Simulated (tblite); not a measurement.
Species: C2H10BP.
SMILES: `[BH3-][PH+](C)C`

Calculated harmonic vibrations of the isolated species, GFN2-xTB (tblite), most abundant isotopes, no scaling. Against measured fundamentals such values can be off by several per cent, at times by over 20. Modes of hydrogen on boron and phosphorus can be 10 to 20 % off.

Harmonic wavenumbers (cm⁻¹): 138.5, 150.7, 151.8, 181.6, 190.9, 246.5, 539.2, 655.8, 696.5, 734.7, 742.2, 770.7, 828.4, 852.0, 917.8, 961.3, 967.4, 1088.2, 1204.5, 1208.1, 1314.4, 1317.6, 1423.7, 1432.6, 1437.4, 1444.6, 2261.0, 2393.3, 2444.5, 2452.9, 2996.9, 2999.8, 3002.3, 3005.1, 3013.7, 3015.7.

A = 6023, B = 5096, C = 3242 MHz; mass 76.061 u (most abundant isotopes); point group Cs, symmetry number 1.

Q: What is the zero-point energy?

A: Half the sum of the wavenumbers: 24591 cm⁻¹ = 294.18 kJ/mol.

Q: Give the ideal-gas entropy at 350 K and 1 bar in the rigid-rotor, harmonic-oscillator model (classical rotation).

A: Translation 166.21, rotation 109.04, vibration 87.46: S = 362.7 J/(mol K).

Q: And Cp and H(350 K) − H(0)?

A: Cp = 132.71 J/(mol K), of which vibrations give 99.45 (their classical limit is 36 R = 299.3); H(350 K) − H(0) = 28.76 kJ/mol without the zero-point energy, 17.12 from vibrations.

Q: Which modes carry the vibrational entropy at 350 K?

A: 138.5 cm⁻¹: 13.11; 150.7 cm⁻¹: 12.43; 151.8 cm⁻¹: 12.37; 181.6 cm⁻¹: 10.94; 190.9 cm⁻¹: 10.54; 246.5 cm⁻¹: 8.55 J/(mol K); the other 30 give 19.52 together.

Q: What must be added to the electronic energy to get the Gibbs energy at 350 K and 1 bar?

A: ZPE + [H(350 K) − H(0)] − T·S = 294.18 + 28.76 − 126.95 = 195.99 kJ/mol.

Q: Blend soft modes into free rotors: weight 1/[1 + (100 cm⁻¹/ν̃)⁴] for the oscillator and the rest for a rotor with moment μB/(μ + B), μ = h/(8π²ν), B = 10⁻⁴⁴ kg m². What vibrational entropy results?

A: 86.48 J/(mol K) in place of 87.46, which changes −T·S at 350 K by +0.34 kJ/mol.

Hindered rotation and anharmonicity are outside this model.

The GFN2-xTB harmonic vibrations run behind this (14 atoms in its input) took 0.27 s on one thread of Arm Neoverse V1. The host was shared with other jobs.
